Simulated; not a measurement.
Harmonic frequencies (cm⁻¹) at PBE0-D4/def2-TZVP from the program: 45, 54, 116, 226, 286, 306, 329, 334, 465, 521, 580, 607, 767, 776, 922, 946, 1184, 1387, 1664, 1896, 1909, 1931, 3155, 3260.

Each molecule was computed in one conformer, which needn't be the lowest.

(1) Which molecule is it?
A. `C=[C](F)[GaH][AlH2]`
B. `BC(C)=N`
C. `N[SiH]1C[SiH2]1`
D. `F/[C]([GaH2])=[CH]/[AlH2]`

Answers

(1) A.

Wall-clock times of runs on species here: PBE0-D4/def2-TZVP vibrational analysis (4 runs), 89 s to 4.3 min each. They ran on 2 to 4 threads of various Arm Neoverse and Intel Xeon processors. Shared hosts; development build.
